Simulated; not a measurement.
Coupled-cluster diagnostics for In₃Sb₂⁺.

Geometry of the singlet (r2SCAN-D4/def2-SVP):

```xyz
5

In    0.8227    0.8468   -3.2198
In   -0.4535   -2.7525    1.9962
In    0.1667   -0.8475   -0.5432
Sb   -0.5249    0.6435    1.9483
Sb   -0.0109    2.1097   -0.1815
```

In the def2 sets In, Sb take a core potential; there is no spin–orbit coupling. Correlated methods freeze 20 core orbitals; core or outer-core shells of In, Sb are correlated, in sets that lack core-valence functions. Another isomer (singlet) lies 0.47 eV lower at PBE0-D4/def2-TZVP; other spin states weren't run for this one.

**Question.** Estimate the CCSD(T) correlation energy, the shares of MP2 and (T), T1 and the reference's ⟨S²⟩ for: charge 1, singlet, own geometry in def2-SVP; and the rough time on 4 threads of Arm Neoverse V1 on a shared host.

**Answer.** 
| state | basis | correlation (eV) | MP2 share (%) | (T) share (%) | T1 | ⟨S²⟩ (pure) | wall time | remarks |
| --- | --- | --- | --- | --- | --- | --- | --- | --- |
| charge 1, singlet, own geometry | def2-SVP | -13.663 | 88.5 | 6.1 | 0.013 | 0.00 (0.00) | 62 s | restricted SCF unstable |
Customary marks for T1 are 0.02 (closed shells), 0.045 (open shells) and about 0.05 (3d metals). T1 stays under 0.02 throughout.
